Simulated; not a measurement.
Species: the americium ion Am71+. Configuration: [Ar] 3d6.

Calculated with a radial shooting solver on a logarithmic mesh with Libxc functionals: non-relativistic Kohn-Sham, LB94 model potential, spin-polarised, spherical densities, point nucleus; open shells are filled with parallel spins first (spin-orbit coupling, left out, can overturn this in heavy ions); relativity is left out, which matters for an element this heavy.

Energy parts (hartree):
| part | energy |
|---|---|
| kinetic | 22458.3139 |
| electron-nucleus | -47394.8052 |
| Hartree | 2746.2127 |
(The LB94 potential has no energy functional, so no total or exchange-correlation energy is given.)

Orbitals (lengths in bohr, moments of r in powers of bohr):
| orbital | occ. | eigenvalue (hartree) | <r^4> | <r> |
|---|---|---|---|---|
| 1s up | 1 | -4148.281 | 2.867e-07 | 0.01590 |
| 1s down | 1 | -4148.321 | 2.868e-07 | 0.01590 |
| 2s up | 1 | -879.4203 | 0.00004342 | 0.06612 |
| 2s down | 1 | -879.2143 | 0.00004328 | 0.06607 |
| 2p up | 3 | -859.3723 | 0.00002677 | 0.05571 |
| 2p down | 3 | -859.3178 | 0.00002667 | 0.05567 |
| 3s up | 1 | -346.7131 | 0.001177 | 0.1584 |
| 3s down | 1 | -345.7241 | 0.001183 | 0.1586 |
| 3p up | 3 | -337.7799 | 0.0009949 | 0.1494 |
| 3p down | 3 | -336.7125 | 0.001000 | 0.1496 |
| 3d up | 5 | -322.2969 | 0.0005972 | 0.1283 |
| 3d down | 1 | -321.2285 | 0.0005991 | 0.1283 |

The highest occupied level is 3d down at -8741.1 eV. The spin density at the nucleus is -2.86 e/bohr^3 (1s 4.49, 2s -45.36, 3s 38.00). Spin moment in Bohr magnetons: 4. For comparison, the ionisation energy in NIST's Atomic Spectra Database is 8770 eV (theoretical). In exact Kohn-Sham theory the highest level is minus the ionisation energy; the functional's error, spin-orbit coupling or QED terms that a run lacks, the filling of open shells and the uncertainty of a tabulated value can all part the two. The electron density at the nucleus is 6.169e+05 e/bohr^3. Summed over all electrons, <r^2> = 0.3587 bohr^2, which gives a Langevin (diamagnetic) susceptibility term of -0.284 x 10^-6 cm^3/mol.

The calculation behind this needed 0.1 s of wall time on one thread (processor not recorded).
